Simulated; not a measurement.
Results of a calculation; reference values are marked as such.
Kr3+, 33 electrons, occupied as [Ar] 3d10 4s2 4p3.

Level of theory: Dirac Kohn-Sham, BLYP, spin-unpolarised, spherical densities, finite nucleus; open shells fill j = l - 1/2 first; Fermi nuclear charge, rms radius 4.1884 fm (a radial shooting solver on a logarithmic mesh with Libxc functionals).

Energy parts (hartree):
part                       energy
total                 -2788.14093
kinetic                2863.49994
electron-nucleus      -6688.62202
Hartree                1132.81587
exchange-correlation    -95.83473

Orbitals (lengths in bohr, moments of r in powers of bohr; <r^-3> diverges for s and p1/2; r(max) is where P^2 peaks):
\begin{tabular}{lrrrrrr}
orbital & occ. & eigenvalue (hartree) & <r^4> & <r> & r(max) & <r^-3> \\ \hline
1s1/2 & 2 & -521.7493 & 0.00001385 & 0.04148 & 0.02707 & - \\
2s1/2 & 2 & -69.98708 & 0.002721 & 0.1832 & 0.1543 & - \\
2p1/2 & 2 & -63.40479 & 0.001861 & 0.1573 & 0.1211 & - \\
2p3/2 & 4 & -61.42469 & 0.002022 & 0.1613 & 0.1244 & 1429 \\
3s1/2 & 2 & -11.16051 & 0.1652 & 0.5300 & 0.4669 & - \\
3p1/2 & 2 & -8.83596 & 0.1863 & 0.5331 & 0.4571 & - \\
3p3/2 & 4 & -8.54413 & 0.2010 & 0.5435 & 0.4659 & 212.6 \\
3d3/2 & 4 & -4.48875 & 0.2947 & 0.5515 & 0.4088 & 27.74 \\
3d5/2 & 6 & -4.44059 & 0.3026 & 0.5554 & 0.4115 & 26.78 \\
4s1/2 & 2 & -2.16363 & 8.948 & 1.465 & 1.297 & - \\
4p1/2 & 2 & -1.60622 & 15.07 & 1.649 & 1.431 & - \\
4p3/2 & 1 & -1.57321 & 16.06 & 1.676 & 1.456 & 24.21 \\
4d3/2 & 0 & -0.81677 & 68.00 & 2.361 & 1.982 & 1.773 \\
4d5/2 & 0 & -0.81376 & 69.01 & 2.371 & 1.991 & 1.721 \\
5s1/2 & 0 & -0.75680 & 225.4 & 3.366 & 3.180 & - \\
\end{tabular}

The highest occupied level is 4p3/2 at -42.809 eV. The density falls to 0.001 e/bohr^3 at r = 3.27 bohr.

Run time: the run behind this took 0.09 s of wall time on one thread (processor not recorded).
